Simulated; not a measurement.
`[SiH3][O][Al]([SH])[Cl]` + `[CH3][Al]([F])[SH]` → `[CH3][Al]([Cl])[O][SiH3]` + `[F][Al]([SH])[SH]`  (redistribution)

Computed with an electronic-structure code on PBE0-D4/def2-TZVP structures; ΔE is electronic, products minus reactants. CCSD(T)/CBS adds triple-zeta CCSD(T) − MP2 to the extrapolated MP2 energy (def2 sets, frozen cores). Functionals use def2-TZVPP. B3LYP here is the variant with VWN-RPA as its local correlation; programs differ in this. One conformer a species, not always the lowest.

```json
{"level": "B3LYP-D4", "ΔE (kJ/mol)": "-0.3"}
{"level": "r2SCAN0-D4", "ΔE (kJ/mol)": "-0.4"}
{"level": "r2SCANh", "ΔE (kJ/mol)": "-0.7"}
{"level": "BHLYP", "ΔE (kJ/mol)": "0.2"}
```

Q: What does CCSD(T)/CBS give? (Best estimate.)

A: the program gave: +0.1 kJ/mol. The listed levels differ from it by -0.4, -0.5, -0.8, 0.1 kJ/mol.

Largest T1 diagnostic among the species: 0.012.

Leaving LDA and LC-ωPBE aside and taking each functional with its dispersion term where it has one, the values, not all of them listed here, spread over 1.6 kJ/mol, from revPBE-D4 to BHLYP-D4.

CCSD(T)/CBS has its own doubt, a few kJ/mol and more with outer-core shells, so smaller differences from it don't rank the levels.

Wall-clock times of runs on species here (6 to 11 atoms): revPBE-D4/def2-TZVPP single point (4 runs), 0.85 to 2.7 s each; PBE0-D4/def2-TZVP vibrational analysis (4 runs), 47 s to 3.7 min each. They ran on 2 to 4 threads of AMD EPYC 9R45 or Arm Neoverse V1 (where recorded). Some hosts were shared, and the program was a development build.
